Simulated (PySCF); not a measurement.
Hg(CO3): from a saddle point downhill

PySCF 2.14.0, RKS PBE0, Hg def2-SVP with ECP60, O def2-SVP, C def2-SVP; non-relativistic Hamiltonian with scalar-relativistic core potentials where named; density fitting; no spin-orbit coupling. Relaxed within the symmetry of its start, the geometry (C2v) is

```xyz
5

Hg    0.0000    0.0000   -0.5719
O     1.1299    0.0000    1.2607
O    -1.1299    0.0000    1.2607
C     0.0000    0.0000    1.9966
O     0.0000    0.0000    3.2027
```

and its lowest harmonic modes are -685, 70, 318, 415, 755, 765 cm⁻¹ (negative: unstable). It was moved along the lowest mode and relaxed again, within the group Cs that the move left.

Task: Where does it end, and how much lower?

Result: In Cs, 0.517 eV lower, after 13 steps:
```xyz
5

Hg    0.4598    0.0000   -0.9138
O     0.8139    0.0000    1.2629
O    -1.4547    0.0000    1.6746
C    -0.3115    0.0000    2.0216
O     0.3479    0.0000    3.1035
```

Task: How do the contacts change?

Result: 
```
     contact  saddle (Å)  end (Å)
Hg1–O2 (CO3)       2.153    2.205
```


Task: Is the end a minimum?

Result: Yes; lowest modes 86, 160, 235, 379, 641, 739 cm⁻¹.

State: singlet.

Timing: 4 timed runs behind this (inputs of 5 atoms) took 9.8 to 39 s of wall time each, on 2 threads of Arm Neoverse V2. The hosts were shared, so the times are rough.
